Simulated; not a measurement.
Start from `C[CH2][In]([OH])[OH]` and change one atom or group to get `[OH][In]([OH])[F]`.

PBE0-D4/def2-TZVP geometries, multiplicity 1. Each molecule was computed in one conformer, which needn't be the lowest.

Elements past krypton have def2 core potentials.

```json
{"property": "LUMO energy (PBE0/def2-TZVPP) / eV", "`C[CH2][In]([OH])[OH]`": "-0.98"}
{"property": "size of the dipole moment (B3LYP/def2-TZVPP) / D", "`C[CH2][In]([OH])[OH]`": "0.92"}
{"property": "HOMO energy (PBE/def2-TZVPP) / eV", "`C[CH2][In]([OH])[OH]`": "-6.37"}
{"property": "size of the dipole moment (PBE/def2-TZVPP) / D", "`C[CH2][In]([OH])[OH]`": "0.86"}
{"property": "LUMO energy (PBE/def2-TZVPP) / eV", "`C[CH2][In]([OH])[OH]`": "-1.84"}
{"property": "HOMO energy (PBE0/def2-TZVPP) / eV", "`C[CH2][In]([OH])[OH]`": "-8.03"}
```

(1) Give the same properties after the change, and the shifts. (Best estimate.)

Results:

(1) The program gave:
```csv
property,`[OH][In]([OH])[F]`,shift
LUMO energy (PBE0/def2-TZVPP) / eV,-2.33,-1.35
size of the dipole moment (B3LYP/def2-TZVPP) / D,2.10,1.18
HOMO energy (PBE/def2-TZVPP) / eV,-7.35,-0.98
size of the dipole moment (PBE/def2-TZVPP) / D,2.05,1.19
LUMO energy (PBE/def2-TZVPP) / eV,-3.26,-1.42
HOMO energy (PBE0/def2-TZVPP) / eV,-9.07,-1.04
```

With PBE0 the HOMO falls by 1.04 eV and the LUMO falls by 1.35 eV, so the gap narrows by about 0.31 eV. PBE moves the HOMO by -0.98 eV and ωB97M-V by -1.33 eV. Dipoles are sizes alone; their direction can turn.

B3LYP here is the variant with VWN-RPA as its local correlation; programs differ in this.

Positive LUMOs are unbound, so they and the gaps depend on the basis.

Wall times of runs on species here (6 to 12 atoms): PBE0-D4/def2-TZVPP single point (2 runs), 2.1 to 3.8 s each; B97M-V/def2-TZVPP single point (2 runs), 5.5 to 12 s each; wB97M-V/def2-TZVPP single point (2 runs), 7.5 to 15 s each; PBE0-D4/def2-TZVP relaxation (2 runs), 18 to 33 s each; PBE0-D4/def2-TZVP vibrational analysis (2 runs), 67 s to 3.6 min each. They ran on 2 to 4 threads of Arm Neoverse V1 (where recorded). Some hosts were shared, and the program was a development build.
